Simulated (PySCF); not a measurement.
## Unknown compound

An unknown has the formula CH₁₃NSi₄. Its calculated NMR data are:

$^{1}$H NMR (500 MHz, computed): δ 3.56 (s, 9H), 2.75 (s, 3H), -0.90 (br s, 1H).

$^{13}$C{$^{1}$H} NMR (computed): δ 36.2 (CH3).

Calculated, not measured (PySCF 2.14): geometry: GFN2-xTB, PBE0/pcSseg-1 with gauge-including orbitals. One averaged value for each set of equivalent atoms, no solvent, one computed conformer, relativity neglected.

References, each an isolated molecule treated in the same way: TMS for $^{1}$H (31.72 ppm), $^{13}$C (186.93 ppm).

Q: Which of these isomers gave the spectra?
A. N[Si]([SiH3])([SiH3])C[SiH3]
B. CN[Si]([SiH3])([SiH3])[SiH3]
C. C[SiH2][SiH2]N([SiH3])[SiH3]

A: B. 

The formula gives 0 degrees of unsaturation. Carbon types of the structure: 1 × CH3, leaving 10 H on heteroatoms. δC 36.2: methyl carbon bonded to N; the inductive effect lowers its shielding. δH 3.56: hydrogen on a silicon bonded to Si. δH 2.75: hydrogen on a methyl carbon bonded to N; its carbon carries N, which withdraws density. δH -0.90: hydrogen on a nitrogen bonded to C, Si; exchangeable; this is the value without hydrogen bonding to other molecules.

The others: N[Si]([SiH3])([SiH3])C[SiH3] would give 3 signals for carbon-bound and other non-exchanging H, not 2; C[SiH2][SiH2]N([SiH3])[SiH3] would give 4 signals for carbon-bound and other non-exchanging H, not 2.

OH/NH shifts are gas-phase values; hydrogen bonding in solution moves them, usually downfield. Shifts are as computed. Against solution values, carbons near 30 ppm lie about +3 ppm off and those near 130 ppm about +5 ppm. Of 1309 compounds with measured shifts, 239 miss one by over three times the rms of a fit or turn the order of signals round; such compounds aren't used in these exercises. No couplings were computed; multiplicities are counted from neighbouring protons, with m where these are inequivalent, close in shift, in a saturated or five-membered ring or joined by F or P, and br s for small geminal =CH2 splittings.

Time and hardware: 3 timed runs behind this (PBE0/pcSseg-1 NMR shielding; inputs of 19 atoms) needed 36 to 62 s of wall time each, on one thread of Arm Neoverse N1 or Arm Neoverse V1. The hosts were shared with other jobs.
